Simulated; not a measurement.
Gas-phase electronic energies from the program, PBE0-D4/def2-TZVP geometries. CCSD(T)/CBS adds triple-zeta CCSD(T) − MP2 to the extrapolated MP2 energy (def2 sets, frozen cores). Functionals use def2-TZVPP. def2 core potentials past Kr. For Br, In outer-core shells are correlated without core-valence functions, which leaves a few kJ/mol of doubt a bond. Scalar relativity is left out up to krypton. Each species was taken in one conformer, which may not be the lowest.

Reaction (redistribution): `[OH][In]([SH])[Br]` + `C=N[SiH2]N` → `[NH2][In]([OH])[SH]` + `C=N[SiH2]Br`

`[OH][In]([SH])[Br]`:

Cartesian coordinates in Å:
```
O -1.437 -0.562 -0.624
In 0.113 0.065 0.418
S 2.079 0.725 -0.695
Br -0.114 0.116 2.863
H -2.179 -0.804 -0.063
H 1.539 0.461 -1.899
```

`C=N[SiH2]N`:

Z-matrix (Å, degrees):
```
Si
N 1 1.750
N 1 1.708 2 114.0
H 1 1.493 2 109.5 3 120.4
H 1 1.482 2 105.7 3 -118.9
C 2 1.257 1 123.1 3 -123.4
H 3 1.007 1 120.1 2 76.0
H 3 1.007 1 120.3 2 -69.0
H 6 1.097 2 120.7 1 -179.8
H 6 1.104 2 124.1 1 0.2
```

`[NH2][In]([OH])[SH]`:

Z-matrix (Å, degrees):
```
N
In 1 2.011
H 1 1.010 2 116.5
H 1 1.011 2 114.7 3 -129.0
O 2 1.981 1 115.3 3 153.0
S 2 2.379 1 125.8 3 -33.0
H 5 0.960 2 113.4 1 173.8
H 6 1.344 2 93.3 1 2.1
```

`C=N[SiH2]Br`:

Cartesian coordinates in Å:
```
C 0.937 -1.226 0.087
N 0.529 -0.289 -0.649
Si -0.530 0.960 -0.077
Br -2.450 0.781 -1.164
H 0.663 -1.348 1.146
H 1.610 -1.990 -0.319
H -0.824 0.839 1.378
H 0.066 2.272 -0.402
```

Q: Is it downhill or uphill in electronic energy at CCSD(T)/CBS, and by how much? (Estimate.)

A: the program gave: Uphill: ΔE = +20.8 kcal/mol.

Q: What do these levels give: r2SCAN-D4, PBE0-D4, ωB97X-V, r2SCAN, CCSD/def2-TZVPP, SCS-MP2/def2-QZVPP? (Best estimate.)

A: Computed: r2SCAN-D4 22.2, PBE0-D4 21.9, ωB97X-V 21.9, r2SCAN 22.2, CCSD/def2-TZVPP 21.9, SCS-MP2/def2-QZVPP 20.9 kcal/mol.

Largest T1 diagnostic among the species: 0.015.

In def2-TZVPP, CCSD(T) changes the Hartree–Fock value by −5.4 kcal/mol (the triples alone add −0.7 kcal/mol) and MP2 changes it by −5.9 kcal/mol. From PBE to PBE0 (25 % exact exchange), in def2-TZVPP and without D4, ΔE moves by +1.4 kcal/mol.

Wall-clock times of runs on species here (6 to 10 atoms): PBE0-D4/def2-TZVPP single point (4 runs), 1.9 to 4.5 s each on 2 to 4 threads; wB97X-V/def2-TZVPP single point (4 runs), 4.8 to 11 s each on 2 to 4 threads; PBE0-D4/def2-TZVP relaxation (4 runs), 17 to 33 s each on 2 to 4 threads, plus one NVIDIA H100 GPU for one of the runs; PBE0-D4/def2-TZVP vibrational analysis (3 runs), 72 s to 2.3 min each on 2 to 4 threads. They ran on various AMD EPYC, Arm Neoverse and Intel Xeon processors. The hosts and some GPUs were shared with other jobs. The program was a development build.
